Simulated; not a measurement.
Reactions of AlClH$_{6}$Si$_{2}$, SMILES `[AlH2][SiH]([SiH3])Cl`.

Isolated molecules relaxed with PBE0-D4/def2-TZVP; ΔE leaves out vibrations. CCSD(T)/CBS adds triple-zeta CCSD(T) − MP2 to the extrapolated MP2 energy (def2 sets, frozen cores). This one scheme is used for every species. Functionals use def2-TZVPP. For Ge outer-core shells are correlated without core-valence functions, which leaves a few kJ/mol of doubt a bond. Scalar relativity is left out up to krypton. One conformer a species, not always the lowest.

| reaction | r2SCAN-D4 (kJ/mol) | PBE0-D4 (kJ/mol) | MP2/CBS(def2) (kJ/mol) | CCSD(T)/CBS(def2) (kJ/mol) |
| --- | --- | --- | --- | --- |
| `[AlH2][SiH]([SiH3])Cl` + `CC(C)N` → `CC(C)[NH][AlH2]` + `[SiH3][SiH2]Cl` | -90 | -78 | -100 | -92 |
| `[AlH2][SiH]([SiH3])Cl` + `C#CC=C` → `C#C[SiH]([SiH3])Cl` + `C=[CH][AlH2]` | -33 | -24 | -52 | -44 |
| `[AlH2][SiH]([SiH3])Cl` + `C[CH2][GeH3]` → `C[CH]([AlH2])[GeH3]` + `[SiH3][SiH2]Cl` | 14 | 20 | 2 | 9 |
| `[AlH2][SiH]([SiH3])Cl` + `C=N` → `C=N[SiH]([SiH3])Cl` + `[AlH3]` | -40 | -30 | -51 | -40 |
| `[AlH2][SiH]([SiH3])Cl` + `CN[SiH2]CN` → `CN[SiH]([SiH3])Cl` + `NC[SiH2][AlH2]` | -7 | -8 | -5 | -6 |
| `[AlH2][SiH]([SiH3])Cl` + CH₃SH → `C[S][AlH2]` + `[SiH3][SiH2]Cl` | -108 | -99 | -117 | -108 |

Largest T1 diagnostic: 0.013, for `C=N[SiH]([SiH3])Cl`.

Wall times of runs on species here (4 to 15 atoms): PBE0-D4/def2-TZVPP single point (17 runs), 0.35 to 6.5 s each; PBE0-D4/def2-TZVP vibrational analysis (12 runs), 6 s to 6.6 min each. They ran on 2 to 4 threads of various AMD EPYC, Arm Neoverse and Intel Xeon processors (where recorded). Some hosts were shared with other jobs. The program was a development build.
